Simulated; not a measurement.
Q: The mean radii <r> (bohr) of the occupied orbitals of an atom or ion are listed with their occupations. Method: Dirac Kohn-Sham, PBE, spin-unpolarised, spherical densities, point nucleus; computed with a radial shooting solver on a logarithmic mesh with Libxc functionals.

orbital  occ.      <r>
1s1/2       2  0.01257
2s1/2       2  0.05193
2p1/2       2  0.04175
2p3/2       4  0.05270
3s1/2       2   0.1356
3p1/2       2   0.1270
3p3/2       4   0.1467
3d3/2       4   0.1261
3d5/2       6   0.1317
4s1/2       2   0.2933
4p1/2       2   0.2909
4p3/2       4   0.3288
4d3/2       4   0.3234
4d5/2       6   0.3344
4f5/2       6   0.3190
4f7/2       8   0.3243
5s1/2       2   0.6015
5p1/2       2   0.6221
5p3/2       4   0.7025
5d3/2       4   0.7747
5d5/2       6   0.8027
6s1/2       2    1.332
6p1/2       2    1.489
6p3/2       4    1.750
5f5/2       6    1.211
5f7/2       3    1.255

Name the element and its charge. Open shells, if any, fill j = l - 1/2 first.

A: Z = 97, berkelium, charge +2: Bk2+ in [Rn] 5f9. The 1s radius gives Z: for a bare nucleus <r> = (2 gamma + 1)/(2Z) with gamma = sqrt(1 - (Z/c)^2), 0.01244 bohr for Z = 97, and screening makes it slightly larger (0.01257 here). The occupations add up to 95, and the charge is Z minus that.

Cost: the run behind this took 0.24 s of wall time on one thread (processor not recorded).
